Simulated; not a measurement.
Gas-phase electronic energies from the program, PBE0-D4/def2-TZVP geometries. CCSD(T)/CBS is the MP2 limit (def2-TZVPP, def2-QZVPP) plus CCSD(T) − MP2 in def2-TZVPP, frozen cores. This one scheme is used for every species. DFT in def2-TZVPP. B3LYP here is the variant with VWN-RPA as its local correlation; programs differ in this. One conformer a species, not always the lowest.

Reaction (ligand exchange at the Si–C bond): `N[SiH2]C=S` + `C=CS` → `C=CS[SiH2]N` + `C=S`

`N[SiH2]C=S`:

Z-matrix (Å, degrees):
```
Si
C 1 1.883
N 1 1.700 2 106.7
H 1 1.490 2 107.8 3 122.0
H 1 1.494 2 106.8 3 -124.0
S 2 1.612 1 123.7 3 6.1
H 2 1.094 1 117.9 3 -174.4
H 3 1.010 1 117.5 2 -11.8
H 3 1.004 1 124.2 2 -164.8
```

`C=CS`:

Cartesian coordinates in Å:
```
C 0.074 0.776 0.833
C -0.163 -0.229 0.000
S 0.600 -0.387 -1.568
H 0.768 1.575 0.596
H -0.431 0.821 1.790
H -0.861 -1.016 0.261
H 0.013 -1.541 -1.912
```

`C=CS[SiH2]N`:

Cartesian coordinates in Å:
```
C 1.990 0.311 1.632
C 1.227 0.574 0.578
S -0.380 1.278 0.693
Si -1.291 0.352 -1.015
N -1.649 -1.319 -0.940
H 2.998 -0.062 1.498
H 1.641 0.471 2.646
H 1.601 0.410 -0.429
H -0.354 0.524 -2.153
H -2.554 1.111 -1.168
H -0.907 -1.990 -1.071
H -2.323 -1.660 -0.272
```

`C=S`:

Cartesian coordinates in Å:
```
C 0.011 -0.086 -0.067
S -0.145 1.171 0.910
H -0.591 -0.198 -0.969
H 0.726 -0.886 0.126
```

Is it downhill or uphill in electronic energy at CCSD(T)/CBS, and by how much? (An estimate is asked.)

The calculation gave: Downhill: ΔE = -63.6 kJ/mol.

What do these levels give: PBE-D4, PBE, B3LYP, SCS-MP2/def2-TZVPP, CCSD(T)/def2-TZVPP, CCSD/CBS(def2)? (Best estimate.)

The program gave: PBE-D4 -61.2, PBE -60.2, B3LYP -59.4, SCS-MP2/def2-TZVPP -65.1, CCSD(T)/def2-TZVPP -63.5, CCSD/CBS(def2) -62.8 kJ/mol.

Largest T1 diagnostic among the species: 0.016.

Wall times of runs on species here (4 to 12 atoms): PBE-D4/def2-TZVPP single point (4 runs), 0.7 to 3.3 s each; PBE0-D4/def2-TZVPP single point (4 runs), 0.6 to 3.9 s each; PBE0-D4/def2-TZVP vibrational analysis (3 runs), 12 s to 2.4 min each; MP2/def2-QZVPP single point (2 runs), 27 s each; CCSD(T)/def2-TZVPP single point (4 runs), 1.8 s to 3 min each; CCSD(T)/def2-QZVPP single point (2 runs), 19 s to 5.6 min each. They ran on 2 to 4 threads of Arm Neoverse V1 or Intel Xeon Platinum 8488C. The hosts were shared, and the program was a development build.
